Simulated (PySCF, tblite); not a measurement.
Parent: `[CH3:1][P:2]1[CH2:3][CH2:4][C:5](=[O:6])[CH2:7][CH2:8]1` with C1–P2–C3–C4 -161°, P2–C3–C4–C5 65°, C3–C4–C5–O6 119°, C4–C5–C7–C8 61°, C6H11OP.

The geometries are computed with GFN2-xTB (gas phase). One conformer each, not checked by frequencies here.

```
coordinate of the parent    value
                   C1–P2  1.849 Å
                   P2–C3  1.862 Å
                   C3–C4  1.530 Å
                   C4–C5  1.513 Å
                   C5=O6  1.205 Å
                   C5–C7  1.513 Å
                   C7–C8  1.530 Å
                   P2–C8  1.862 Å
                C1–P2–C3    98.8°
                C1–P2–C8    98.8°
                C3–P2–C8    94.3°
                P2–C3–C4   109.8°
                C3–C4–C5   111.1°
                C4–C5–O6   122.4°
                C4–C5–C7   115.1°
                O6–C5–C7   122.4°
                C5–C7–C8   111.1°
                P2–C8–C7   109.8°
```

Problem. How does the shared frame change in `[CH:1]#[C:2][CH2:3][P:4]1[CH2:5][CH2:6][C:7](=[O:8])[CH2:9][CH2:10]1` with C2–C3–P4–C5 169°, C3–P4–C5–C6 -160°, P4–C5–C6–C7 65°, C5–C6–C7–O8 116°, C6–C7–C9–C10 62°, C8H11OP? Atoms pair as C1 = C3, P2 = P4, C3 = C5, C4 = C6, C5 = C7, O6 = O8, C7 = C9, C8 = C10 (parent first).

Solution. 
| parent | relative | value in the relative | change |
| --- | --- | --- | --- |
| C1–P2 | C3–P4 | 1.871 Å | +0.022 |
| P2–C3 | P4–C5 | 1.862 Å | 0.000 |
| C3–C4 | C5–C6 | 1.531 Å | +0.001 |
| C4–C5 | C6–C7 | 1.513 Å | 0.000 |
| C5=O6 | C7=O8 | 1.205 Å | 0.000 |
| C5–C7 | C7–C9 | 1.513 Å | 0.000 |
| C7–C8 | C9–C10 | 1.531 Å | +0.001 |
| P2–C8 | P4–C10 | 1.861 Å | -0.001 |
| C1–P2–C3 | C3–P4–C5 | 97.8° | -1.0 |
| C1–P2–C8 | C3–P4–C10 | 98.4° | -0.4 |
| C3–P2–C8 | C5–P4–C10 | 95.0° | +0.7 |
| P2–C3–C4 | P4–C5–C6 | 109.3° | -0.5 |
| C3–C4–C5 | C5–C6–C7 | 110.6° | -0.5 |
| C4–C5–O6 | C6–C7–O8 | 122.5° | +0.1 |
| C4–C5–C7 | C6–C7–C9 | 114.9° | -0.2 |
| O6–C5–C7 | O8–C7–C9 | 122.6° | +0.2 |
| C5–C7–C8 | C7–C9–C10 | 110.7° | -0.4 |
| P2–C8–C7 | P4–C10–C9 | 109.7° | -0.1 |

Of the parent's bonds, C1–P2 changes most (+0.022 Å). Bonds of the relative outside the shared frame: C1≡C2 1.197, C2–C3 1.443 Å. Point group Cs → C1.

Problem. How does the shared frame change in `[CH3:1][CH2:2][P:3]1[CH2:4][CH2:5][C:6](=[O:7])[CH2:8][CH2:9]1` with C1–C2–P3–C4 174°, C2–P3–C4–C5 -162°, P3–C4–C5–C6 65°, C4–C5–C6–O7 119°, C5–C6–C8–C9 61°, C7H13OP? Atoms pair as C1 = C2, P2 = P3, C3 = C4, C4 = C5, C5 = C6, O6 = O7, C7 = C8, C8 = C9 (parent first).

Solution. 
```tsv
parent	relative	value in the relative	change
C1–P2	C2–P3	1.862 Å	+0.013
P2–C3	P3–C4	1.862 Å	0.000
C3–C4	C4–C5	1.530 Å	0.000
C4–C5	C5–C6	1.512 Å	-0.001
C5=O6	C6=O7	1.205 Å	0.000
C5–C7	C6–C8	1.512 Å	-0.001
C7–C8	C8–C9	1.531 Å	+0.001
P2–C8	P3–C9	1.863 Å	+0.001
C1–P2–C3	C2–P3–C4	97.9°	-0.9
C1–P2–C8	C2–P3–C9	99.5°	+0.7
C3–P2–C8	C4–P3–C9	94.4°	+0.1
P2–C3–C4	P3–C4–C5	109.8°	0.0
C3–C4–C5	C4–C5–C6	111.0°	-0.1
C4–C5–O6	C5–C6–O7	122.4°	0.0
C4–C5–C7	C5–C6–C8	115.1°	0.0
O6–C5–C7	O7–C6–C8	122.4°	0.0
C5–C7–C8	C6–C8–C9	111.2°	+0.1
P2–C8–C7	P3–C9–C8	109.6°	-0.2
```

Of the parent's bonds, C1–P2 changes most (+0.013 Å). Bonds of the relative outside the shared frame: C1–C2 1.523 Å. Point group Cs → C1.

Problem. How does the shared frame change in `[O:1]=[C:2]1[CH2:3][CH2:4][P:5]([CH:6]2[CH2:7][CH2:8]2)[CH2:9][CH2:10]1` with C4–P5–C6–C7 -166°, O1–C2–C3–C4 120°, C2–C3–C4–P5 64°, C3–C4–P5–C6 -161°, P5–C6–C7–C8 108°, C8H13OP? Atoms pair as P2 = P5, C3 = C4, C4 = C3, C5 = C2, O6 = O1, C7 = C10, C8 = C9 (parent first).

Solution. 
| parent | relative | value in the relative | change |
| --- | --- | --- | --- |
| P2–C3 | P5–C4 | 1.861 Å | -0.001 |
| C3–C4 | C4–C3 | 1.530 Å | 0.000 |
| C4–C5 | C3–C2 | 1.513 Å | 0.000 |
| C5=O6 | C2=O1 | 1.205 Å | 0.000 |
| C5–C7 | C2–C10 | 1.513 Å | 0.000 |
| C7–C8 | C10–C9 | 1.530 Å | 0.000 |
| P2–C8 | P5–C9 | 1.862 Å | 0.000 |
| C3–P2–C8 | C4–P5–C9 | 94.3° | 0.0 |
| P2–C3–C4 | P5–C4–C3 | 109.7° | -0.1 |
| C3–C4–C5 | C4–C3–C2 | 111.3° | +0.2 |
| C4–C5–O6 | C3–C2–O1 | 122.3° | -0.1 |
| C4–C5–C7 | C3–C2–C10 | 115.3° | +0.2 |
| O6–C5–C7 | O1–C2–C10 | 122.3° | -0.1 |
| C5–C7–C8 | C2–C10–C9 | 111.3° | +0.2 |
| P2–C8–C7 | P5–C9–C10 | 109.7° | -0.1 |

No shared bond changes by more than 0.004 Å. Bonds of the relative outside the shared frame: P5–C6 1.835, C6–C7 1.503, C7–C8 1.491, C6–C8 1.503 Å. Point group Cs → Cs.

Run times: of two of the runs behind this (inputs of 19 to 23 atoms), the longer, 2.4 min, on one thread of Arm Neoverse N1 (where recorded). Some hosts were shared, so the times are rough.
